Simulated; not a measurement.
Geometry optimisation, RKS PBE0-D4/6-31G*.

Input:

```yaml
crystal:
  periodic: [false, false, false]
  atoms:
    - { symbol: Al, position_ang: [-0.027868, -0.706956, -0.417192] }
    - { symbol: C, position_ang: [0.080684, -0.324689, 2.72941] }
    - { symbol: H, position_ang: [-0.788475, -0.558842, 3.354379] }
    - { symbol: H, position_ang: [0.980601, -0.624555, 3.280253] }
    - { symbol: C, position_ang: [0.120786, 1.15481, 2.373576] }
    - { symbol: H, position_ang: [0.178935, 1.772303, 3.280596] }
    - { symbol: H, position_ang: [0.994294, 1.403373, 1.758573] }
    - { symbol: H, position_ang: [-0.779314, 1.467921, 1.825454] }
    - { symbol: C, position_ang: [1.722058, 0.020764, -0.940434] }
    - { symbol: H, position_ang: [2.354622, -0.751927, -1.399627] }
    - { symbol: H, position_ang: [1.640396, 0.854951, -1.649608] }
    - { symbol: H, position_ang: [2.277893, 0.393377, -0.067413] }
    - { symbol: C, position_ang: [-1.70754, 0.213351, -0.861483] }
    - { symbol: H, position_ang: [-2.584415, -0.242331, -0.384284] }
    - { symbol: H, position_ang: [-1.682038, 1.274962, -0.576622] }
    - { symbol: H, position_ang: [-1.881016, 0.193888, -1.947601] }
    - { symbol: H, position_ang: [-0.075714, -2.0887, 0.329887] }
    - { symbol: H, position_ang: [0.019011, -1.005502, 1.856337] }
basis:
  gaussian: { orbitals: "6-31G*" }
hamiltonian:
  xc: pbe0
  dispersion: d4
relax:
  f_tol: 0.03
  max_steps: 50
```

Command:

```bash
$ dft run input.yaml --threads 2 --pin off --max-ram 3072MiB --backend cpu --events-out ev --progress --plain --runs-dir out
```

**Question.** Where does it end, and by what steps?

**Answer.** It converged. The force dipped under the threshold on the way, but the program's further checks kept it going. After 29 steps the energy has fallen by 0.183 eV; H4 moved furthest, 1.31 Å.

| step | energy less start (eV) | largest force component (eV/Å) | accepted |
| --- | --- | --- | --- |
| 0 | 0.0000 | 0.565 | yes |
| 2 | -0.1173 | 0.118 | yes |
| 4 | -0.1354 | 0.085 | yes |
| 6 | -0.1398 | 0.323 | no |
| 8 | -0.1474 | 0.110 | yes |
| 10 | -0.1542 | 0.109 | yes |
| 12 | -0.1596 | 0.087 | yes |
| 14 | -0.1498 | 0.272 | no |
| 16 | -0.1638 | 0.064 | yes |
| 18 | -0.1648 | 0.066 | yes |
| 20 | -0.1696 | 0.144 | yes |
| 22 | -0.1738 | 0.123 | yes |
| 24 | -0.1777 | 0.132 | yes |
| 26 | -0.1810 | 0.099 | yes |
| 28 | -0.1825 | 0.064 | yes |
| 29 | -0.1828 | 0.028 | yes |

```xyz
18
Properties=species:S:1:pos:R:3
Al 0.082 -0.947 -0.394
C -0.092 -0.101 2.422
H -0.195 -0.551 3.415
H 0.820 -0.535 1.988
C -0.007 1.416 2.481
H 0.856 1.740 3.072
H 0.095 1.851 1.481
H -0.905 1.845 2.939
C 1.841 -0.104 -0.647
H 2.180 -0.241 -1.685
H 1.825 0.978 -0.466
H 2.617 -0.543 -0.007
C -1.573 -0.003 -0.886
H -2.465 -0.441 -0.421
H -1.545 1.062 -0.625
H -1.730 -0.052 -1.973
H 0.012 -2.500 0.000
H -0.972 -0.429 1.850
```

Time of the run: 85 s on 2 threads of Arm Neoverse V2, with other jobs on the host, peak memory 0.25 GiB.
